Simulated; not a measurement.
Question: The mean radii <r> (bohr) of the occupied orbitals of an atom or ion are listed with their occupations. Calculated with a radial shooting solver on a logarithmic mesh with Libxc functionals: scalar-relativistic Kohn-Sham, PBE, spin-unpolarised, spherical densities, point nucleus.

| orbital | occ. | <r> |
|---|---|---|
| 1s | 2 | 0.01363 |
| 2s | 2 | 0.05717 |
| 2p | 6 | 0.05327 |
| 3s | 2 | 0.1453 |
| 3p | 6 | 0.1487 |
| 3d | 10 | 0.1344 |
| 4s | 2 | 0.2872 |
| 4p | 2 | 0.2994 |

Name the element and its charge.

Answer: Z = 92, uranium, charge +60: U60+ in [Ar] 3d10 4s2 4p2. The 1s radius gives Z: for a bare nucleus <r> = (2 gamma + 1)/(2Z) with gamma = sqrt(1 - (Z/c)^2), 0.01349 bohr for Z = 92, and screening makes it slightly larger (0.01363 here). The occupations add up to 32, and the charge is Z minus that.

Run time: the calculation behind this needed 0.12 s of wall time on one thread (processor not recorded).
